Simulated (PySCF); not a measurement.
Spectrum to structure. Method used: PySCF, TDDFT CAM-B3LYP/def2-SVPD, vertical, gas phase, core orbitals frozen in the response. Geometries: GFN2-xTB, one conformer each.

```tsv
state	E (eV)	λ (nm)	f
S1	5.45	227.6	0.022
S2	6.09	203.4	0.034
S3	6.30	196.9	0.0039
S4	6.55	189.2	0.018
S5	6.91	179.5	0.134
S6	7.02	176.7	0.082
S7	7.12	174.2	0.0049
S8	7.26	170.9	0.065
```

Triplets computed (Tamm–Dancoff): 4.87, 4.96, 5.35 eV.

**Question.** Which structure fits? All have the formula C6H11P.
A. `CC#CPCCC`
B. `C1CP(C2CC2)C1`
C. `C#CCP(C)CC`

**Answer.** A. Its S1, at 5.45 eV, is the lowest among the candidates; the nearest of the others has S1 at 5.86 eV. S1 is HOMO→LUMO (48%), HOMO→LUMO+1 (26%), HOMO→LUMO+3 (11%). Löwdin shares by element: HOMO carbon 45% or more, phosphorus 39% (atoms not listed hold the other 16%); LUMO carbon 30% or more, phosphorus 14% (atoms not listed hold the other 56%). At the same level the other candidates give, for their lowest levels:
- `C#CCP(C)CC`: 6.48 eV (f 0.109); 6.56 eV (f 0.020); 6.69 eV (f 0.013); 6.73 eV (f 0.069); 6.82 eV (f 0.009); T1 5.32 eV; HOMO -7.99, LUMO 1.31 eV
- `C1CP(C2CC2)C1`: 5.86 eV (f 0.047); 6.34 eV (f 0.045); 6.73 eV (f 0.048); 6.91 eV (f 0.059); 7.37 eV (f 0.006); T1 4.79 eV; HOMO -7.72, LUMO 1.32 eV

Conformer computed: `[CH3:1][C:2]#[C:3][PH:4][CH2:5][CH2:6][CH3:7]`: C3–P4–C5–C6 -72°, P4–C5–C6–C7 -61°.

Time and hardware: 3 timed runs behind this (TDDFT CAM-B3LYP/def2-SVPD; inputs of 18 atoms) took 95 s to 2.1 min of wall time each, on one thread (processor not recorded).
